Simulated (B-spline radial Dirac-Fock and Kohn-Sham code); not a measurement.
Method: ΔSCF Dirac-Fock with Breit, self-energy and vacuum polarisation, finite nucleus, configuration average. Computed with a B-spline atomic structure program. Free neutral atoms.

**Question.** Order these X-ray lines by photon energy, lowest first.
A. Ag Kβ1
B. Ac Lβ15
C. Pa Lβ4
D. Pb Lβ1
E. Lr Lγ1
F. Fm Lγ4

**Answer.** D (12612.4 eV), B (15189.4 eV), C (16103.1 eV), A (24938.9 eV), F (27306.3 eV), E (27907.7 eV).
